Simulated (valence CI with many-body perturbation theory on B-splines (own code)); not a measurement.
## E1 line list for Lr²²⁺

Level of theory: valence CI with perturbative core correlation (CI+MBPT): three valence electrons over a frozen Dirac-Fock core [Xe] 4f14 5d10, a basis of 8 s, 8 p, 9 d, 9 f, 6 g, 3 h, 2 i functions for each j, with the one-electron correlation potential Σ1 (screened to all orders), the two-electron term Σ2, the three-electron term Σ3, Breit, model QED; selected single and double excitations, second order for the rest (own B-spline code, finite nucleus).

No measured levels were compared; by estimate terms of the open shell hold to a few per cent of their energy, and close levels can change places; configurations with another count of f electrons can be misplaced by thousands of cm⁻¹. Core correlation moves these levels by up to 12000 cm⁻¹, and in measured spectra 5 to 20 % of such shifts remained as error; rates that hang on mixing are uncertain with them.

Lines 201 to 224 of 224 in falling wavelength, among levels below 306810 cm⁻¹, chosen from the strongest by gf and those to the six lowest levels. Wavelengths and rates use the calculated energies, so an error of 3000 cm⁻¹ moves a line at 538.8 Å by 1.6 % and its rate by three times that or more. Electric multipoles are in the length gauge, E1 and E2 with the static RPA response of the core. Weak lines are less certain than strong ones. Lines between different terms over intervals too small for the method are left out, as are lines whose strength nearly cancels. The highest levels of a list are the least certain.

Levels are named by their leading jj configuration (3d3/2^4 stands for four electrons in 3d with j = 3/2), which in mixed levels can hold well under half, so a name can repeat and another be missing. Letters in brackets count levels of one name in rising energy.

```
λ vac (Å)                       Upper               Lower   A (s⁻¹)  log gf  Branch %
    538.8   (5f5/2 5f7/2^2) J=9/2 [a]  (5f5/2^2 6s) J=7/2  4.45e+03   -5.71       0.4
    533.2   (5f5/2 5f7/2^2) J=7/2 [a]  (5f5/2^2 6s) J=7/2  2.67e+05   -4.04      12.8
    525.7       (5f5/2 5f7/2^2) J=1/2  (5f5/2^2 6s) J=3/2  4.50e+01   -8.43       0.0
    524.5   (5f5/2 5f7/2^2) J=3/2 [b]  (5f5/2^2 6s) J=5/2  4.49e+06   -3.13      50.5
    524.0          (5f7/2^2 6s) J=3/2  (5f5/2 6s^2) J=5/2  3.61e+06   -3.23     100.0
    517.5   (5f5/2 5f7/2^2) J=9/2 [b]  (5f5/2^2 6s) J=9/2  6.51e+05   -3.58      24.2
    513.5   (5f5/2 5f7/2^2) J=7/2 [b]  (5f5/2^2 6s) J=9/2  1.38e+05   -4.36       6.8
    512.8  (5f5/2 5f7/2^2) J=11/2 [b]  (5f5/2^2 6s) J=9/2  4.44e+04   -4.68       1.7
    509.9   (5f5/2 5f7/2^2) J=5/2 [b]  (5f5/2^2 6s) J=5/2  1.58e+06   -3.43      28.4
    509.0   (5f5/2 5f7/2^2) J=3/2 [b]  (5f5/2^2 6s) J=3/2  1.62e+06   -3.60      18.3
    506.6   (5f5/2 5f7/2^2) J=5/2 [a]  (5f5/2^2 6s) J=7/2  3.76e+03   -6.06       0.1
    498.2   (5f5/2 5f7/2^2) J=9/2 [b]  (5f5/2^2 6s) J=7/2  6.46e+05   -3.62      24.0
    495.2   (5f5/2 5f7/2^2) J=5/2 [b]  (5f5/2^2 6s) J=3/2  1.10e+06   -3.62      19.8
    494.5   (5f5/2 5f7/2^2) J=7/2 [b]  (5f5/2^2 6s) J=7/2  6.55e+04   -4.72       3.2
    469.6             (5f7/2^3) J=9/2  (5f5/2^2 6s) J=9/2  4.55e+02   -6.82       0.0
    466.7   (5f5/2 5f7/2^2) J=5/2 [b]  (5f5/2^2 6s) J=7/2  1.44e+05   -4.55       2.6
    453.6             (5f7/2^3) J=9/2  (5f5/2^2 6s) J=7/2  4.02e+04   -4.91       0.9
    428.8  (5f5/2 6s 6p1/2) J=5/2 [a]  (5f7/2 6s^2) J=7/2  5.78e+06   -3.02       1.4
    396.2      (5f5/2 6s 6p1/2) J=7/2  (5f7/2 6s^2) J=7/2  4.78e+07   -2.05       1.1
    385.0  (5f5/2 6s 6p1/2) J=5/2 [b]  (5f7/2 6s^2) J=7/2  5.37e+07   -2.15       1.1
    372.5  (5f5/2 6s 6p1/2) J=5/2 [a]  (5f5/2 6s^2) J=5/2  4.19e+08   -1.28      98.6
    347.7      (5f5/2 6s 6p1/2) J=7/2  (5f5/2 6s^2) J=5/2  4.28e+09   -0.21      98.9
    340.9      (5f5/2 6s 6p1/2) J=3/2  (5f5/2 6s^2) J=5/2  4.31e+09   -0.52     100.0
    339.0  (5f5/2 6s 6p1/2) J=5/2 [b]  (5f5/2 6s^2) J=5/2  4.85e+09   -0.30      98.9
```

Problem. How does gf follow from A for the line at 512.8 Å?

Solution. gf = 1.4992 × (2J+1)_upper × A / σ², with σ = 195011 cm⁻¹ and 2J+1 = 12: gf = 2.10e-05.

Timing: the run behind this needed 3 min of wall time on one thread of Arm Neoverse V1. The host was shared with other jobs, which can slow a run.
